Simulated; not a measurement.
C₁₇H₂₆N, a doped nanocrystal cut from the lattice of diamond (N on an inner site), relaxed as a doublet with UKS r2SCAN-D4/def2-SVP, starting from a model built from a lattice or polyhedron. Force threshold 0.03 eV/Å.

The relaxation made no stability test and no search for a lower SCF solution.

Start:

Cartesian coordinates in Å:
```
C 0.1287 1.4231 1.2974
C -0.5245 -0.6991 2.4934
C -1.6335 0.9819 -0.4492
C 1.8946 -0.3034 1.7959
C 0.7705 1.3831 -1.1207
N 0.1460 -0.7625 0.0497
C -1.6220 -1.1973 -1.6960
C 0.7574 -0.8135 -2.4016
C -0.9890 0.9682 -2.8583
C -0.7895 0.8150 2.3838
C 1.6468 1.2036 1.6882
C 0.9883 -0.9422 2.8559
C -0.1325 0.7824 -0.0498
C -0.7616 -1.3675 1.1388
C -1.8895 0.3188 -1.8058
C 1.6193 -0.9824 0.4482
C 0.4914 0.6944 -2.5062
C -0.1525 -1.4337 -1.3001
H -0.0469 2.5030 1.2156
H -1.1276 -1.1240 3.2507
H -1.8153 2.0305 -0.5114
H -2.2728 0.5512 0.3198
H 2.9300 -0.4818 2.0957
H 0.5685 2.4210 -1.2092
H 1.7902 1.2234 -0.8574
H -2.2385 -1.6528 -0.9380
H -1.8114 -1.6654 -2.6631
H 1.8349 -0.9562 -2.0973
H 0.5885 -1.2977 -3.3418
H -1.1854 1.9862 -2.9687
H -1.1693 0.4478 -3.8462
H -0.5902 1.2576 3.3634
H -1.8102 0.9585 2.1282
H 1.8128 1.6913 2.6388
H 2.2401 1.6457 0.9293
H 1.1916 -0.4581 3.8525
H 1.1966 -2.0006 2.9515
H -1.8119 -1.2127 0.8430
H -0.5775 -2.4398 1.2115
H -2.9198 0.4765 -2.0935
H 2.3000 -0.5567 -0.2886
H 1.7988 -2.0763 0.5189
H 1.1226 1.1366 -3.2293
H 0.0539 -2.4761 -1.2380
```

Question: Estimate the energy that the relaxation releases and the steps that it takes.

Answer: 24.0 kcal/mol, in 8 steps; 59 s on 2 threads of AMD EPYC 7R13 on a shared host and a share (18 GiB) of an NVIDIA H100 80GB HBM3. No frequencies were taken in this run, so the end may be a saddle point.

Question: Does the start keep its bonding?

Answer: By distances, no bond broke or formed. The bond that changes most is C9–H30, from 1.04 to 1.11 Å (atoms count from 1).

Question: Predict the relaxed structure.

Answer: 
```xyz
44

C     0.150    1.417    1.339
C    -0.460   -0.705    2.510
C    -1.610    0.984   -0.494
C     1.879   -0.318    1.838
C     0.742    1.372   -1.170
N     0.141   -0.716    0.080
C    -1.599   -1.193   -1.719
C     0.748   -0.805   -2.393
C    -0.991    0.911   -2.925
C    -0.744    0.801    2.427
C     1.615    1.191    1.749
C     0.995   -0.941    2.918
C    -0.147    0.796   -0.051
C    -0.718   -1.341    1.153
C    -1.891    0.309   -1.842
C     1.573   -0.962    0.495
C     0.470    0.700   -2.520
C    -0.148   -1.404   -1.325
H    -0.057    2.503    1.244
H    -1.159   -1.182    3.237
H    -1.776    2.074   -0.567
H    -2.323    0.605    0.264
H     2.958   -0.500    2.053
H     0.513    2.453   -1.225
H     1.820    1.289   -0.927
H    -2.303   -1.678   -1.017
H    -1.749   -1.680   -2.709
H     1.820   -0.996   -2.201
H     0.501   -1.309   -3.355
H    -1.204    1.990   -3.043
H    -1.190    0.420   -3.899
H    -0.511    1.276    3.401
H    -1.817    0.979    2.230
H     1.791    1.657    2.739
H     2.320    1.664    1.041
H     1.201   -0.477    3.903
H     1.198   -2.026    3.001
H    -1.782   -1.227    0.869
H    -0.455   -2.421    1.136
H    -2.961    0.457   -2.104
H     2.244   -0.561   -0.289
H     1.675   -2.069    0.524
H     1.148    1.137   -3.285
H     0.094   -2.474   -1.095
```
Bond lengths: 19 × C–C 1.52 to 1.55 Å; 4 × C–N 1.51 to 1.59 Å; 26 × C–H 1.11 to 1.12 Å.
